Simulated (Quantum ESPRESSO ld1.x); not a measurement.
Rn+, 85 electrons, occupied as [Hg] 6p5. Method: Dirac Kohn-Sham, relativistic LDA (MacDonald-Vosko exchange, VWN5 correlation), spin-unpolarised, spherical densities, point nucleus; open shells fill j = l - 1/2 first; computed with ld1.x of Quantum ESPRESSO 7.5.

Spin-orbit splittings of the eigenvalues, e(l+1/2) - e(l-1/2), with zeta = 2 splitting/(2l+1) and mean radii in bohr:

shell  occ.  splitting (eV)  zeta (eV)  <r> j=l-1/2  <r> j=l+1/2
2p        6            2711       1808      0.05125      0.06063
3p        6           614.0      409.3       0.1538       0.1708
3d       10           129.3      51.72       0.1478       0.1529
4p        6           154.7      103.1       0.3573       0.3926
4d       10           28.97      11.59       0.3930       0.4040
4f       14           7.034      2.010       0.4044       0.4102
5p        6           32.62      21.75       0.8124       0.8968
5d       10           4.432      1.773        1.058        1.093
5f        0       0.0007543  0.0002155        14.56        14.59
6p        5           3.964      2.643        2.153        2.442

Time and hardware: the run behind this needed 0.81 s (wall time) on one thread of Intel Xeon at 2.6 GHz. The host was shared with other jobs, which can slow a run.
